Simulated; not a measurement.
The bromine ion Br14+, 21 electrons, occupied as [Ar] 3d3.

All-electron calculation, scalar-relativistic Kohn-Sham, SCAN, spin-polarised, spherical densities, finite nucleus; open shells are filled with parallel spins first; meta-GGA in the generalised Kohn-Sham scheme; Fermi nuclear charge, rms radius 4.1629 fm. Program: a radial shooting solver on a logarithmic mesh with Libxc functionals.

Energy parts (eV):
| part | energy |
|---|---|
| total | -68417.054 |
| kinetic | 69973.738 |
| electron-nucleus | -155567.079 |
| Hartree | 19309.039 |
| exchange-correlation | -2132.753 |

Orbitals (lengths in bohr, moments of r in powers of bohr; <r^-3> diverges for s and p1/2; r(max) is where P^2 peaks; r(90%) holds 90 % of the orbital's charge):
| orbital | occ. | eigenvalue (eV) | r(90%) | <r^2> | r(max) | <r^-3> |
|---|---|---|---|---|---|---|
| 1s up | 1 | -13798.49 | 0.0765 | 0.002463 | 0.02792 | - |
| 1s down | 1 | -13798.42 | 0.0765 | 0.002463 | 0.02792 | - |
| 2s up | 1 | -2198.111 | 0.292 | 0.04200 | 0.1589 | - |
| 2s down | 1 | -2191.110 | 0.291 | 0.04181 | 0.1588 | - |
| 2p up | 3 | -1989.861 | 0.269 | 0.03328 | 0.1275 | 1360 |
| 2p down | 3 | -1984.716 | 0.268 | 0.03308 | 0.1273 | 1367 |
| 3s up | 1 | -634.1448 | 0.742 | 0.2925 | 0.4629 | - |
| 3s down | 1 | -625.1464 | 0.746 | 0.2957 | 0.4641 | - |
| 3p up | 3 | -566.2620 | 0.752 | 0.2934 | 0.4541 | 251.0 |
| 3p down | 3 | -557.0018 | 0.758 | 0.2972 | 0.4558 | 245.2 |
| 3d up | 3 | -461.0005 | 0.736 | 0.2615 | 0.3852 | 34.05 |

The highest occupied level is 3d up at -461.00 eV. The spin density at the nucleus is -2.36 e/bohr^3 (1s -0.25, 2s -10.46, 3s 8.35). Summed over all electrons, <r^2> = 3.432 bohr^2, which gives a Langevin (diamagnetic) susceptibility term of -2.72 x 10^-6 cm^3/mol. For comparison, the ionisation energy in NIST's Atomic Spectra Database is 481 eV (theoretical). In exact Kohn-Sham theory the highest level is minus the ionisation energy, but local and semilocal functionals leave it too shallow, through self-interaction and a potential that decays too fast; potentials with the right tail come closer.

Empty levels of this run are not shown, since the potential may be unsettled where no density lies.

The calculation behind this needed 0.18 s (wall time) on one thread (processor not recorded).
